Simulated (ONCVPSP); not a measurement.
# Pb: ONCV pseudisation with PBEsol, scalar-relativistic reference atom.

ONCVPSP 4.0.1 was run on this input:

```
# ATOM AND REFERENCE CONFIGURATION
# atsym  z   nc   nv     iexc    psfile
  Pb 82.00   12    3  -116133      upf
#
#   n    l    f
    1    0    2.00
    2    0    2.00
    2    1    6.00
    3    0    2.00
    3    1    6.00
    3    2   10.00
    4    0    2.00
    4    1    6.00
    4    2   10.00
    4    3   14.00
    5    0    2.00
    5    1    6.00
    5    2   10.00
    6    0    2.00
    6    1    2.00
#
# PSEUDOPOTENTIAL AND OPTIMIZATION
# lmax
    2
#
#   l,   rc,      ep,       ncon, nbas, qcut
    0    1.65    0.00    3    7    4.10
    1    2.40    0.00    5    8    3.90
    2    1.65    0.00    4    9    7.90
#
# LOCAL POTENTIAL
# lloc, lpopt,  rc(5),   dvloc0
    0    5    1.65    0.00
#
# VANDERBILT-KLEINMAN-BYLANDER PROJECTORs
# l, nproj, debl
    0    0    3.50
    1    2    0.80
    2    2    2.80
#
# MODEL CORE CHARGE
# icmod, fcfact, rcfact
    1    0.50    0.00
#
# LOG DERIVATIVE ANALYSIS
# epsh1, epsh2, depsh
   -2.00    5.00    0.02
#
# OUTPUT GRID
# rlmax, drl
    6.00    0.01
#
# TEST CONFIGURATIONS
# ncnf
    4
# nvcnf
#   n    l    f
    3
    5    2   10.00
    6    0    2.00
    6    1    1.00
#
    3
    5    2   10.00
    6    0    2.00
    6    1    0.00
#
    3
    5    2   10.00
    6    0    1.00
    6    1    0.00
#
    3
    5    2   10.00
    6    0    2.00
    6    1    1.50
#
```

Command:

```bash
oncvpsp.x < Pb.dat > Pb.out
```

Output (shortened: citation, most of the input echo, consistency checks and plot data are left out):

```
ONCVPSP  (Optimized Norm-Conservinng Vanderbilt PSeudopotential)
scalar-relativistic version 4.0.1

#   n    l    f        energy (Ha)
    1    0    2.00    -3.2379205E+03
    2    0    2.00    -5.7914536E+02
    2    1    6.00    -4.9673924E+02
    3    0    2.00    -1.3901794E+02
    3    1    6.00    -1.1539643E+02
    3    2   10.00    -9.1318287E+01
    4    0    2.00    -3.1460537E+01
    4    1    6.00    -2.3720614E+01
    4    2   10.00    -1.4769915E+01
    4    3   14.00    -4.8853617E+00
    5    0    2.00    -5.2988758E+00
    5    1    6.00    -3.1535426E+00
    5    2   10.00    -7.7766547E-01
    6    0    2.00    -4.4450995E-01
    6    1    2.00    -1.2923283E-01

Reference configufation results
  iterations    23
  all-electron total energy (Ha)   -2.08763193D+04

Begin loop to  construct optimized pseudo wave functions
and semi-local pseudopoentials for all angular momenta

Calculating optimized projector #   1

 for l=   0

    Fraction of norm inside rc  0.191051
    Optimizing pswf for qcut=   4.11 a_B^-1,  ecut=   8.45 Ha
    Residual kinetic energy error=  1.31D-03 Ha
 ERROR pspot:  first pseudo wave function has node,          program will stop
 ERROR pspot: try changing psp parameters for this l
```

The run stopped because the optimised pseudo-wave of the first projector has a node, so the radial equation cannot be inverted for a potential.

The run took about 0.24 s on one core of a shared server CPU.
